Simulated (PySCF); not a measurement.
# CH11GeNSi2

CH11GeNSi2 is a small molecule, neutral, singlet. The structure, one conformer, was relaxed in the gas phase by PBE0-D3(BJ)/def2-SVP. No frequency run checks that it is a minimum.

SMILES: [CH3][GeH]([SiH3])[NH][SiH3]

```
atom   x (Å)   y (Å)   z (Å)
 Ge1   0.190  -0.786  -0.621
 Si2   0.910   1.325  -1.473
  N3   0.386  -0.810   1.219
 Si4   0.394   0.520   2.326
  C5  -1.670  -1.136  -1.121
  H6   1.080  -1.927  -1.169
  H7   0.980   1.211  -2.964
  H8  -0.066   2.406  -1.136
  H9   2.260   1.703  -0.956
 H10   0.404  -1.743   1.620
 H11  -0.895   0.716   3.070
 H12   1.469   0.369   3.356
 H13   0.645   1.758   1.523
 H14  -1.994  -2.109  -0.723
 H15  -1.781  -1.149  -2.215
 H16  -2.323  -0.353  -0.709
```

Shieldings: GIAO PBE0/pcSseg-1. Shifts are against computed references at the same level: C TMS (σ 184.4 ppm), H TMS (σ 31.27 ppm), Si TMS (σ 352.0 ppm). Core levels by delta-SCF with SCAN, pcX-2 on the ionised atom and pcseg-1 elsewhere, spin-free X2C (2p3/2 is the spin-free 2p value less a third of a first-order spin-orbit splitting); from the vacuum level, for chosen atoms.

Q: Give the shieldings and core levels atom by atom.

A: 
```tsv
atoms	bonded to	σ (ppm)	δ (ppm)	core level (eV)
Ge1	1 C + 1 N + 1 Si + 1 H	1370.0	-	-
Si2	1 Ge + 3 H	452.8	-100.8	2p3/2 106.42
N3	1 Ge + 1 Si + 1 H	264.4	-	1s 403.73
Si4	1 N + 3 H	402.5	-50.5	2p3/2 106.76
C5	1 Ge + 3 H	180.7	3.7	1s 290.05
H6	1 Ge	26.25	5.02	-
H7 H8 H9	1 Si	27.57	3.70	-
H10	1 N	32.17	-0.90	-
H11 H12 H13	1 Si	26.55	4.72	-
H14 H15 H16	1 C	30.86	0.41	-
```

Values are those of this one static structure, with the three H of a rotating XH3 group averaged; atoms that internal rotation interchanges would show their mean in an NMR spectrum.

Q: Which of Si2, Si4 holds its core electrons tightest, and by how much against the loosest?

A: Si4 (bonded to 1 N + 3 H), by 0.34 eV over Si2 (bonded to 1 Ge + 3 H).

Q: By CAM-B3LYP/def2-SVPD (TDDFT singlets, Tamm-Dancoff triplets, ionisation by delta-SCF), where does absorption start, and what does vertical ionisation take?

A: The lowest singlet lies at 5.84 eV (f 0.007), the strongest of the first 6 at 7.19 eV (f 0.108), the lowest triplet at 5.48 eV; vertical ionisation takes 8.97 eV.

Shieldings and excitations lack spin-orbit coupling, which matters at and next to atoms heavier than Zn.

Cost: 3 timed runs behind this (inputs of 16 atoms) needed 24 s to 2.3 min of wall time each, on one thread of Arm Neoverse V1. Of these: PBE0/pcSseg-1 NMR shielding, 24 s; TDDFT CAM-B3LYP/def2-SVPD, 2.3 min. This isn't a like-for-like benchmark. The hosts were shared with other jobs, which can slow a run.
